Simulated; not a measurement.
The numbers below are computed, except where a source is named.
All-electron atom: Be3+ in 1s0.5 2p0.5 (fractional occupations, a model configuration).

Code: a radial shooting solver on a logarithmic mesh with Libxc functionals. Model: non-relativistic Kohn-Sham, PBE, spin-unpolarised, spherical densities, point nucleus; without spin polarisation the odd electron is poorly described.

Energy parts (eV):
| part | energy |
|---|---|
| total | -134.634 |
| kinetic | 134.368 |
| electron-nucleus | -270.268 |
| Hartree | 17.012 |
| exchange-correlation | -15.746 |

Orbitals (lengths in bohr, moments of r in powers of bohr):
| orbital | occ. | eigenvalue (eV) | <1/r> |
|---|---|---|---|
| 1s | 0.5 | -201.6762 | 4.037 |
| 2p | 0.5 | -41.6555 | 0.9294 |

The highest occupied level is 2p at -41.655 eV. Virial ratio -V/T = 2.00198.

Run time: the calculation behind this took 0.02 s (wall time) on one thread (processor not recorded).
